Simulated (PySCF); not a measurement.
Compound: C5H9FS2.
Atom-mapped SMILES: `[CH3:1][C@@:2]1([F:3])[CH2:4][CH2:5][S:6][S:7][CH2:8]1`

Definitions: NICS(0) = −σiso at the ring centroid; NICS(1) = −σiso and NICS(1)zz = −σzz at ±1 Å along the ring normal z. Level: GIAO PBE0/pcSseg-1 (PySCF, non-relativistic, gas phase) on the GFN2-xTB geometry, one conformer.

Ring bond lengths (Å), with Mayer bond orders in brackets: C2–C4 1.536 (1.01), C4–C5 1.521 (1.00), C5–S6 1.830 (0.98), S6–S7 2.036 (1.01), S7–C8 1.822 (0.98), C8–C2 1.530 (0.97).

Give the NICS values of each ring in ppm.

| ring | type | NICS(0) | NICS(1), two faces | NICS(1)zz, two faces | rms pucker (Å) | centre to ring atoms, mean (Å) |
| --- | --- | --- | --- | --- | --- | --- |
| C2–C4–C5–S6–S7–C8 | 6-membered ring with 2 S; formal bonds all single | -4.5 | -3.6 / -2.3 | 2.5 / 3.5 | 0.32 | 1.62 |

What do they say, and how far can they be read as aromaticity?

- C2–C4–C5–S6–S7–C8: mean NICS(1)zz 3.0 ppm, deshielded. C2, C4, C5, C8 have four or more neighbours, and the NICS criterion for π rings isn't applied. A hydrogen on C8, outside the ring, lies only 1.48 Å from a NICS(1) probe, which then mostly feels that atom.

Give the inner angles of the rings and the Hirshfeld charges of the ring atoms.

- C2–C4–C5–S6–S7–C8: C2 112.9° (+0.103 e), C4 115.1° (-0.087 e), C5 111.0° (-0.073 e), S6 98.0° (-0.002 e), S7 98.2° (+0.014 e), C8 111.4° (-0.090 e); sum 646.6° against 720° for a flat convex ring.

Timing: the PBE0/pcSseg-1 NMR shielding run behind this (17 atoms in its input) took 34 s of wall time on one thread of Arm Neoverse V2, with a peak memory of 0.86 GiB. The host was shared, so the time is rough.
